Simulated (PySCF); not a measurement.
O3S, triplet, at a GFN2-xTB geometry (a higher spin typed on purpose: for a closed-shell molecule this is an excited state).

The PySCF input:
```python
from pyscf import gto, scf, dft

mol = gto.Mole()
mol.atom = '''
    O    -0.682833   -1.230189   -0.237236
    S    -0.010770   -0.005312    0.281276
    O    -0.716095    1.219078   -0.192258
    O     1.420468    0.021734   -0.133059
'''
mol.basis = 'pc-1'
mol.charge = 0
mol.spin = 2
mol.verbose = 5
mol.build()

mf = dft.UKS(mol)
mf.xc = 'm062x'
mf = mf.density_fit(auxbasis='def2-universal-jkfit')
mf.kernel()
```

Problem. What does this run give for the dipole moment, HOMO energy, nuclear repulsion energy, total energy, <S^2>?

Solution. 
- dipole moment = 1.40 D
- HOMO energy = -10.45 eV
- nuclear repulsion energy = 177.8274 Eh
- total energy = -623.5152 Eh
- <S^2> = 2.028

These values belong to the state on which the SCF converged, which isn't shown to be the lowest.
